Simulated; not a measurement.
The numbers below are computed, except where a source is named.
The thorium ion Th+, configuration [Rn] 6d1 7s2 (the NIST ground configuration). Code: a radial shooting solver on a logarithmic mesh with Libxc functionals. Model: non-relativistic Kohn-Sham, SCAN, spin-unpolarised, spherical densities, point nucleus; meta-GGA in the generalised Kohn-Sham scheme; relativity is left out, which matters for an element this heavy.

Normalised radial functions P(r) = r R(r), r in bohr:

```
   r/bohr * 5s, o 5p, + 5d (the largest magnitude, 1.28, reaches the edge; | marks zero, & curves that meet)
  0.00275                             &  *
 0.004444                             +o  *
 0.007181                             +o   *
  0.01161                             +  o *
  0.01876                             |&    o
  0.03007                        *    | +     o
  0.04859                     *       |     &
  0.07853                         o   *         +
   0.1269                  o          |      +    *
   0.2051                     +     * |   o
   0.3288             *  +            |              o
   0.5314               o             |         +     *
   0.8588  o                          |                         +*
    1.388                    o        |      *     +
    2.243                            o* +
    3.625                             &
    5.811                             &
    9.391                             &
```

5s: eigenvalue -238.71 eV, 4 radial nodes at r = 0.0213, 0.0791, 0.196, 0.439 bohr, <r> = 0.785 bohr, 90 % of the charge inside 1.11 bohr. 5p: eigenvalue -190.92 eV, 3 radial nodes at r = 0.0676, 0.188, 0.442 bohr, <r> = 0.821 bohr, 90 % of the charge inside 1.17 bohr. 5d: eigenvalue -108.28 eV, 2 radial nodes at r = 0.164, 0.447 bohr, <r> = 0.921 bohr, 90 % of the charge inside 1.34 bohr.

The run behind this took 0.33 s on one thread of Intel Xeon Platinum 8375C. The host was shared, so the time is rough.
